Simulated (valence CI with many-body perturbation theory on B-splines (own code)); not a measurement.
## Which ion has this spectrum?

A relativistic CI+MBPT calculation for an atom or ion with 14 electrons gives these levels (× 10³ cm⁻¹):

```csv
J,Parity,E,g
0,even,0.00,
1,even,10352,1.48
2,even,10448,1.14
2,odd,12482,1.48
1,odd,12738,1.03
2,odd,12823,0.75
1,odd,13401,0.90
1,even,15007,0.46
2,even,15096,1.09
2,odd,15228,1.27
3,odd,15255,1.09
3,even,17361,1.32
2,even,17525,1.03
2,even,20893,1.31
```

The energies are calculated, and their last digits are not significant.

Problem. Which is it?
A. Np79+
B. Bk83+
C. Cm82+
D. Cf84+

Solution. C. Cm82+, ground level (3s^2 3p1/2^2) J=0.

The run behind this took 87 s of wall time on one thread of Intel Xeon Platinum 8559C (Emerald Rapids). The host was shared, so the time is rough.
